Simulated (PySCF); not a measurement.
Molecule: `[BH3-][NH+](C)C`, C₂H₁₀BN.

Atoms are numbered as in `[BH3-:1][NH+:2]([CH3:3])[CH3:4]` (H(Xn): hydrogen on atom n).

Geometry PBE0-D3(BJ)/def2-SVP throughout; GIAO in PySCF 2.14.0 with density-fitted response routines, gas phase, one conformer, non-relativistic; equivalent atoms averaged; functional PBE0.

For orientation, cc-pVTZ gives these shifts δ (against BF3·OEt2, NH3, TMS at the same level): B1 -17.6, N2 53.9, C3/C4 44.5, H(B1) 1.98, H(C3)/H(C4) 2.45, H(N2) 2.83 ppm.

A run gave: B1 -15.6, N2 45.1, C3/C4 42.9, H(B1) 2.01, H(C3)/H(C4) 2.26, H(N2) 2.48 ppm (shifts δ (against BF3·OEt2, NH3, TMS at the same level)).

Which basis set was used in that run?
A. 6-311+G(2d,p)
B. def2-TZVP
C. 6-31G*
D. cc-pVDZ
E. def2-SVP

Answers

E. N2 tells them apart best: def2-SVP gives 45.1, def2-TZVP gives 53.8, cc-pVDZ gives 50.7, 6-31G* gives 34.2, 6-311+G(2d,p) gives 49.6 ppm.

Timing: 6 timed runs behind this (inputs of 14 atoms) took 10 to 51 s of wall time each (median 20 s), on one thread of Arm Neoverse N1. The hosts were shared, so the times are rough.
